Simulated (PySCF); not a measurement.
Isomers C5H6N2O2:

A. `InChI=1S/C5H6N2O2/c1-3(8)5-7-6-4(2)9-5/h1-2H3`
B. `InChI=1S/C5H6N2O2/c1-7-5(9)3-2-4(8)6-7/h2-3H,1H3,(H,6,8)`
C. SMILES O=COCn1cccn1
D. `InChI=1S/C5H6N2O2/c1-3-2-6-4(7-3)5(8)9/h2H,1H3,(H,6,7)(H,8,9)`

Spectrum 1. 1H NMR (300 MHz, computed): δ 8.19 (s, 1H), 8.01 (m, 1H), 7.64 (m, 1H), 6.51 (m, 1H), 6.38 (s, 2H). 13C{1H} NMR (computed): δ 167.1 (CH), 143.7 (CH), 137.0 (CH), 113.9 (CH), 73.9 (CH2).

Spectrum 2. 1H NMR (300 MHz, computed): δ 9.44 (br s, 1H), 6.88 (s, 1H), 6.33 (br s, 1H), 2.44 (s, 3H). 13C{1H} NMR (computed): δ 165.6 (C), 147.4 (C), 140.0 (C), 120.9 (CH), 16.5 (CH3).

Spectrum 3. 1H NMR (300 MHz, computed): δ 2.86 (s, 3H), 2.78 (s, 3H). 13C{1H} NMR (computed): δ 190.4 (C), 172.0 (C), 170.2 (C), 30.8 (CH3), 13.8 (CH3).

Spectrum 4. 1H NMR (300 MHz, computed): δ 7.13 (m, 1H), 6.95 (m, 1H), 4.92 (br s, 1H), 3.70 (s, 3H). 13C{1H} NMR (computed): δ 161.1 (C), 154.6 (C), 139.3 (CH), 129.7 (CH), 43.8 (CH3).

PySCF 2.14 calculation with GFN2-xTB structure and σ from GIAO-PBE0/pcSseg-1; no solvent model, single conformer, one averaged value for each set of equivalent atoms, relativity neglected.

δ = σ(ref) − σ, references computed at the same level: 1H (σref 31.72) and 13C (σref 186.93) vs TMS. Where no couplings were computed, multiplicities follow the n + 1 count of equivalent neighbours, and m marks all less simple cases (inequivalent or close neighbours, rings, F or P nearby). Acid and N–H amide carbonyl carbons lie up to 10 ppm further downfield in solution (hydrogen bonding). Shifts are as computed. Against solution values, carbons near 30 ppm lie about +3 ppm off and those near 130 ppm about +5 ppm. Of 1211 compounds with measured shifts, 218 miss one by over three times the rms of a fit or turn the order of signals round; such compounds aren't used in these exercises. OH and NH positions are gas-phase values without hydrogen bonding to other molecules.

Match each spectrum to its structure.

## Answers

1–C, 2–D, 3–A, 4–B.

- Spectrum 1 (C): 5 13C signals; δC 167.1 is an ester carbonyl carbon; δC 143.7 is an aromatic CH next to a ring nitrogen.
- Spectrum 2 (D): 5 13C signals; δC 165.6 is a carboxylic acid carbon; δC 16.5 is a methyl carbon on an aromatic ring.
- Spectrum 3 (A): 5 13C signals; δC 190.4 is a ketone carbonyl carbon; δC 30.8 is a methyl carbon α to a carbonyl.
- Spectrum 4 (B): 5 13C signals; δC 43.8 is a methyl carbon bonded to N; δH 4.92 is the hydrogen on a phenol-type oxygen.

Cost: 4 timed runs behind this (PBE0/pcSseg-1 NMR shielding; inputs of 15 atoms) needed 19 to 34 s of wall time each, on one thread of Arm Neoverse V1 (where recorded). Some hosts were shared, so the times are rough.
